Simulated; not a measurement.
Values are calculated unless marked as measured or tabulated.
The rubidium ion Rb+, 36 electrons, occupied as [Ar] 3d9.5 4s2 4p6 5s0.5 (fractional occupations, a model configuration). Level of theory: scalar-relativistic Kohn-Sham, LDA (Slater exchange, Perdew-Wang correlation), spin-polarised, spherical densities, finite nucleus; open shells are filled with parallel spins first (spin-orbit coupling, left out, can overturn this in heavy ions); Fermi nuclear charge, rms radius 4.2036 fm (a radial shooting solver on a logarithmic mesh with Libxc functionals).

Normalised radial functions P(r) = r R(r), r in bohr:

```
   r/bohr * 4s up (the largest magnitude, 0.958, reaches the edge; | marks zero)
 0.005046                             |  *
 0.006784                             |  *
 0.009048                             |   *
  0.01216                             |    *
  0.01622                             |    *
  0.02181                             |    *
  0.02909                             |    *
   0.0388                             |  *
  0.05217                             *
  0.06958                         *   |
  0.09355                     *       |
   0.1248                    *        |
   0.1678                       *     |
   0.2238                             | *
   0.3008                             |          *
   0.4012                             |             *
   0.5394                             |     *
   0.7195                    *        |
   0.9673      *                      |
     1.29  *                          |
    1.735        *                    |
    2.314                  *          |
    3.111                         *   |
    4.149                            *|
    5.578                             *
    7.439                             *
       10                             *
    13.34                             *
```

4s up: eigenvalue -42.050 eV, 3 radial nodes at r = 0.0515, 0.209, 0.614 bohr, <r> = 1.41 bohr, 90 % of the charge inside 2.08 bohr.

The run behind this took 0.23 s of wall time on one thread (processor not recorded).
